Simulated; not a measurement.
Problem. The table gives one normalised radial function P(r) = r R(r) of Sg5+ in [Rn] 5f14 6d1 (r in bohr). Calculated with a radial shooting solver on a logarithmic mesh with Libxc functionals: scalar-relativistic Kohn-Sham, BLYP, spin-polarised, spherical densities, finite nucleus; open shells are filled with parallel spins first (spin-orbit coupling, left out, can overturn this in heavy ions); Fermi nuclear charge, rms radius 5.97 fm (estimated from 0.836 A^(1/3) + 0.57 fm).

r,P
0.001348,0.0070
0.001812,0.0109
0.002456,0.0173
0.003302,0.0268
0.004439,0.0410
0.006016,0.0622
0.008088,0.0908
0.01096,0.1283
0.01474,0.1686
0.01981,0.2009
0.02685,0.2024
0.0361,0.1429
0.04893,0.0011
0.06579,-0.1791
0.08845,-0.2812
0.1199,-0.1526
0.1612,0.1792
0.2184,0.3879
0.2937,0.1125
0.3948,-0.4191
0.5351,-0.4915
0.7194,0.1457
0.975,0.8694
1.311,1.0202
1.762,0.6780
2.388,0.2622
3.211,0.0569
4.352,0.0053
5.851,0.0002

Which n and l does it have? It may be an empty orbital.

Solution. n = 6, l = 1: the number of nodes gives n - l - 1 = 4, the rise at small r (about r^(l+1), flatter next to the nucleus through relativity) gives l, and the extent must fit the shell. The curve is that of 6p up; the table hardly tells the two spins apart. 6p up: eigenvalue -93.722 eV, 4 radial nodes at r = 0.0490, 0.139, 0.313, 0.682 bohr, <r> = 1.33 bohr, 90 % of the charge inside 1.90 bohr.

Cost: the calculation behind this took 0.39 s (wall time) on one thread (processor not recorded).
